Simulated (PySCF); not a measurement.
Geometry (Å), X unknown:
```json
{"atom": "O1", "x": "2.59", "y": "0.52", "z": "0.56"}
{"atom": "C2", "x": "1.60", "y": "0.08", "z": "0.16"}
{"atom": "C3", "x": "0.46", "y": "-0.43", "z": "-0.29"}
{"atom": "C4", "x": "-0.86", "y": "-0.04", "z": "0.23"}
{"atom": "X5", "x": "-1.92", "y": "1.42", "z": "-1.04"}
{"atom": "H6", "x": "0.56", "y": "-1.13", "z": "-1.13"}
{"atom": "H7", "x": "-0.82", "y": "0.44", "z": "1.21"}
{"atom": "H8", "x": "-1.56", "y": "-0.89", "z": "0.26"}
```

Total charge 0, multiplicity 1, PBE0-D3(BJ)/def2-SVP geometry.

GIAO shieldings of the other atoms, PBE0, dyall-v2z on X and pcJ-1 elsewhere, two-component X2C with screened spin–orbit coupling, gas phase (PySCF).

```tsv
atoms	spin-free (ppm)	with spin–orbit (ppm)
O1	-68.9	-67.4
C2	-18.5	-17.6
C3	157.7	158.9
C4	154.4	191.8
H6	27.88	27.98
H7/H8	27.35	27.30
```

The difference holds spin–orbit coupling.

**Question.** What is X, and roughly what is its own shielding with spin–orbit coupling?

**Answer.** X is iodine (I); σ = 4757 ppm at X5. The compound is SMILES O=C=CCI, C3H3IO.

Of two timed runs behind this (PBE0/pcJ-1 I:dyall-v2z NMR shielding; inputs of 8 atoms), the shorter needed 48 s of wall time and the longer 2.6 min, on one thread of Intel Xeon Platinum 8488C. The hosts were shared with other jobs, which can slow a run.
